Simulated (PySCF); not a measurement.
## Radial density of Bh⁶²⁺ (bohrium, charge +62)

UHF, [Kr] 4d9, 2D determinant. Computed with PySCF 2.14 in an uncontracted even-tempered set (18 s from 9.8 bohr⁻², ratio 2.5; 14 p from 13 bohr⁻², ratio 2.5; 8 d from 13 bohr⁻², ratio 2.5; 4 f from 61 bohr⁻², ratio 2.7; 3 g from 91 bohr⁻², ratio 2.7), with the spin-free X2C one-electron Hamiltonian (Gaussian nucleus).

```
r (bohr)  4πr²ρ (e/bohr)  4πr²(ρα − ρβ)
  0.0109           144.5         0.0045
  0.0183           159.1         0.0502
  0.0308           220.6         0.3852
  0.0517           177.6         1.6104
  0.0870           204.9         1.8326
   0.146           111.3         0.2427
   0.246           98.65         5.2660
   0.414           13.67         0.8523
   0.697         0.03920         0.0031
```

Densities and radii are taken from the X2C orbitals without a picture-change correction, which distorts them close to the nucleus.

Spin-orbit coupling, absent here, splits the open shell strongly.
